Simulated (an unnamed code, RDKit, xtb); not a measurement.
Molecule: CTe₂, charge 0, multiplicity 1. SMILES: [Te]=C=[Te]

Atoms: C1, Te2, Te3. Bonds: C1-Te2, C1-Te3.

Optimised bond lengths (Å) and angles (degrees) at several levels: GFN-FF with xtb; UFF with RDKit; GFN1-xTB with xtb; GFN2-xTB with xtb; B3LYP-D3(BJ)/def2-TZVP with the unnamed code.

| coordinate | GFN-FF | UFF | GFN1-xTB | GFN2-xTB | B3LYP-D3(BJ)/def2-TZVP |
|---|---|---|---|---|---|
| C1-Te2 | 2.004 | 1.898 | (withheld) | 1.905 | 1.903 |
| Te2-C1-Te3 | 180.0 | 180.0 | (withheld) | 179.8 | 180.0 |

Fill in the missing entries.


- C1-Te2, GFN1-xTB: 1.918
- Te2-C1-Te3, GFN1-xTB: 180.0
